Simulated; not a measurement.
Reactions of ClFGeH₄OSi (`F[SiH](Cl)[O][GeH3]`).

Isolated molecules relaxed with PBE0-D4/def2-TZVP; ΔE leaves out vibrations. CBS: MP2 limit from def2 TZ/QZ plus the TZ coupled-cluster correction, frozen cores. This one scheme is used for every species. Functionals use def2-TZVPP. B3LYP here is the variant with VWN-RPA as its local correlation; programs differ in this. def2 core potentials past Kr. For Br, Ge, I, Mg outer-core shells are correlated without core-valence functions, which leaves a few kJ/mol of doubt a bond. Scalar relativity is left out up to krypton. One conformer a species, not always the lowest.

| reaction | CCSD(T)/CBS(def2) (eV) |
| --- | --- |
| `F[SiH](Cl)[O][GeH3]` + `F[SiH2]C#C[SiH2]Cl` → `F[SiH](Cl)C#C[SiH2]Cl` + `F[SiH2][O][GeH3]` | 0.12 |
| `F[SiH](Cl)[O][GeH3]` + `FBC[SiH3]` → `FB[CH2][GeH3]` + `F[SiH](Cl)O[SiH3]` | ? |
| `F[SiH](Cl)[O][GeH3]` + `[NH2][GeH3]` → `F[SiH](Cl)[NH][GeH3]` + `[OH][GeH3]` | 0.54 |
| `F[SiH](Cl)[O][GeH3]` + `[CH3][MgH]` → `F[SiH2][O][GeH3]` + `[CH3][Mg][Cl]` | -1.02 |
| `F[SiH](Cl)[O][GeH3]` + CH₃SH → `CS[SiH](F)Cl` + `[OH][GeH3]` | 0.78 |
| `F[SiH](Cl)[O][GeH3]` + `C[SiH2]C(O)F` → `C[SiH2][SiH](F)Cl` + `OC(F)[O][GeH3]` | ? |
| `F[SiH](Cl)[O][GeH3]` + `C[SiH3]` → `F[SiH](Cl)C[SiH3]` + `[OH][GeH3]` | 1.30 |
| `F[SiH](Cl)[O][GeH3]` + `FC(Cl)(Br)I` → `Cl[SiH](Cl)[O][GeH3]` + `FC(F)(Br)I` | 0.37 |
| `F[SiH](Cl)[O][GeH3]` + `[NH2][GeH2][Cl]` → `F[SiH](Cl)[NH][GeH2][Cl]` + `[OH][GeH3]` | 0.63 |
| `F[SiH](Cl)[O][GeH3]` + H–F → `F[SiH](F)Cl` + `[OH][GeH3]` | ? |

Q: Fill in the missing values. (Best estimate.)

A: the program gave: `F[SiH](Cl)[O][GeH3]` + `FBC[SiH3]` → `FB[CH2][GeH3]` + `F[SiH](Cl)O[SiH3]`: -0.56 eV; `F[SiH](Cl)[O][GeH3]` + `C[SiH2]C(O)F` → `C[SiH2][SiH](F)Cl` + `OC(F)[O][GeH3]`: +1.40 eV; `F[SiH](Cl)[O][GeH3]` + H–F → `F[SiH](F)Cl` + `[OH][GeH3]`: -0.08 eV.

Largest T1 diagnostic: 0.012, for `FBC[SiH3]`.

Wall-clock times of runs on species here (2 to 12 atoms): PBE0-D4/def2-TZVPP single point (26 runs), 0.15 to 13 s each on 2 to 4 threads, plus one NVIDIA H100 GPU for 2 of the runs; CCSD(T)/def2-TZVPP single point (26 runs), 0.25 s to 6.2 min each on 2 to 4 threads, plus one NVIDIA H100 GPU for 2 of the runs. They ran on various AMD EPYC, Arm Neoverse and Intel Xeon processors (where recorded). Some hosts and some GPUs were shared, so the times are rough. The program was a development build.
